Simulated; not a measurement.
Saddle point of CH₉FGe₂Si, singlet (CH₉FGe₂Si ([CH3][GeH]([F])[GeH2][SiH3]) → GeSiH₅F ([F][GeH2][SiH3]) + CH₄Ge ([CH3][GeH]); bonds formed: Ge1–F3; bonds broken: Ge1–Ge2, Ge2–F3), PBE0-D4/def2-TZVP structure:

```json
{"atom": "Ge1", "x (Å)": "0.5140", "y (Å)": "1.5576", "z (Å)": "0.8548"}
{"atom": "Ge2", "x (Å)": "-0.3669", "y (Å)": "0.2244", "z (Å)": "-1.3354"}
{"atom": "F3", "x (Å)": "-1.2764", "y (Å)": "1.3385", "z (Å)": "0.0658"}
{"atom": "H4", "x (Å)": "-0.9028", "y (Å)": "0.9798", "z (Å)": "-2.6041"}
{"atom": "C5", "x (Å)": "-1.5498", "y (Å)": "-1.3477", "z (Å)": "-1.2793"}
{"atom": "H6", "x (Å)": "-0.2121", "y (Å)": "2.2244", "z (Å)": "2.0477"}
{"atom": "H7", "x (Å)": "1.2475", "y (Å)": "2.6367", "z (Å)": "0.0457"}
{"atom": "Si8", "x (Å)": "1.7840", "y (Å)": "-0.3592", "z (Å)": "1.4388"}
{"atom": "H9", "x (Å)": "-2.5900", "y (Å)": "-1.0134", "z (Å)": "-1.2722"}
{"atom": "H10", "x (Å)": "-1.3920", "y (Å)": "-1.9540", "z (Å)": "-2.1752"}
{"atom": "H11", "x (Å)": "-1.3591", "y (Å)": "-1.9627", "z (Å)": "-0.3999"}
{"atom": "H12", "x (Å)": "2.8028", "y (Å)": "-0.5465", "z (Å)": "0.3762"}
{"atom": "H13", "x (Å)": "0.8550", "y (Å)": "-1.5186", "z (Å)": "1.4646"}
{"atom": "H14", "x (Å)": "2.4456", "y (Å)": "-0.2596", "z (Å)": "2.7726"}
```

Energies are electronic, without zero-point energy. Barriers and step energies count from the start structure reached by relaxing down the imaginary mode; all methods use the PBE0-D4 structures, on which another method's saddle can fall below an end. Program: an electronic-structure code. Basis: def2-TZVPP, with def2-QZVPP for the basis limit. Cores are frozen in the correlated methods. Filled d shells of the heavier atoms are correlated. The def2 sets are not built for correlating such inner shells, so the correlated values are less sure here. B3LYP uses VWN-RPA correlation. Extrapolation: Hartree–Fock as exp(−7.88 √X), correlation as X^−2.97.

| method | barrier (eV) | step energy (eV) |
| --- | --- | --- |
| SPW92 | 1.665 | 1.697 |
| PBE-D4 | ? | 1.627 |
| BLYP-D4 | 1.603 | 1.450 |
| r2SCAN-D4 | 1.824 | 1.759 |
| B97M-V | 1.795 | 1.683 |
| PBE0-D4 | 1.869 | 1.770 |
| B3LYP-D4 | 1.777 | 1.584 |
| r2SCAN0-D4 | 1.956 | 1.834 |
| BHLYP-D4 | 1.970 | 1.697 |
| CAM-B3LYP-D4 | 1.897 | 1.668 |
| wB97X-V | 1.955 | 1.758 |
| wB97M-V | 1.806 | 1.597 |
| B2PLYP | ? | 1.724 |
| PBE-QIDH | 2.040 | 1.914 |
| RPA on PBE | 1.878 | 1.722 |
| HF | ? | 1.809 |
| MP2 | 2.046 | 1.908 |
| CCSD | 2.067 | 1.835 |
| CCSD(T) | 1.990 | 1.817 |

Task: Fill in the withheld barriers. (An estimate is asked for; the value comes from the calculation.)

Result: The calculation gives: HF 2.253; PBE-D4 1.663; B2PLYP 1.895 eV. Each is the energy of the saddle less that of the start structure, by the same method.

For comparison, the barrier by CCSD(T) at an estimated basis limit (MP2 extrapolated from triple and quadruple zeta, plus CCSD(T) − MP2 in triple zeta) is 1.948 eV.

T1 diagnostic: at most 0.014.

Losses and insertions of silylenes and their heavier kin drive the gas-phase chemistry of silicon and germanium vapour deposition.

Labels in which every atom is bracketed show which atoms are joined, not bond orders.

For scale, one of the runs: CCSD(T)/def2-TZVPP, 326 basis functions (an equivalent command: `dft run in.yaml --threads 2 --backend cuda`). Time: 23 s of wall clock on 2 CPU threads and a share of one NVIDIA H100; the host was shared. Peak host memory: 1.4 GiB.
